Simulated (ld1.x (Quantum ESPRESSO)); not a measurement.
Cutoff test, hafnium, RRKJ

Hf, norm-conserving RRKJ (Kleinman–Bylander form), made with ld1.x (Quantum ESPRESSO) 7.5 (LDA (PZ), scalar-relativistic). Core [Kr] 4d10 4f14, reference 5s2 5p6 5d2 6s2 6p0. Waves: 5s (bound): rc 1.65 bohr; 5p (bound): rc 2.00 bohr; 5d (bound): rc 2.10 bohr. Local part: all-electron potential smoothed inside 1.75 bohr (lloc = -1). Core correction: a·sin(br)/r model core, default radius (core density twice the valence density). rho0 = 0.02.

Occupied shells without a wave of their own: 6s. They enter only through the test configuration that unscreens the potential, and ld1.x also counts them in the model core charge.

The pseudo-atom Hamiltonian at the reference potential is diagonalised in spherical Bessel functions j_l(qr) that vanish at 20 bohr, with q² up to the cutoff. All-electron valence levels (Ry): 5s -4.9368, 6s -0.3872, 5p -2.6246, 6p -0.1080, 5d -0.2111.

Problem. How do the lowest levels (Ry) of each channel move with the cutoff, and are there ghosts?

Solution.

```tsv
cutoff (Ry)	s #1	s #2	p #1	p #2	p #3	d #1	f #1	Σ f·Δε (mRy)
8	-4.2264	-0.2937	-2.2471	-0.0814	0.0536	-0.0835	0.1051	4110.2
15	-4.4615	-0.3172	-2.6097	-0.1070	0.0475	-0.1845	0.1051	1215.4
21	-4.7356	-0.3499	-2.6239	-0.1087	0.0472	-0.2090	0.1051	467.5
35	-4.9213	-0.3757	-2.6245	-0.1089	0.0471	-0.2111	0.1051	36.7
45	-4.9360	-0.3782	-2.6246	-0.1089	0.0471	-0.2111	0.1051	2.3
60	-4.9367	-0.3783	-2.6246	-0.1089	0.0471	-0.2112	0.1051	0.3
400	-4.9368	-0.3783	-2.6246	-0.1089	0.0471	-0.2112	0.1051	0.0
```

Result: no extra level below or beside the all-electron valence levels (s, p, d, f tested); 10 mRy is reached at 40 Ry and 1 mRy at 50 Ry.

ld1.x takes every shell without a wave as core, so the model core holds the 6s electrons as well and exchange and correlation see them twice. This cancels in the reference configuration, but the file is broken for other ones, and its errors say nothing about a proper core correction. Its largest configuration-test error is -465 meV.

Timing: the run behind this needed 2 s (wall time) on one thread (processor not recorded).
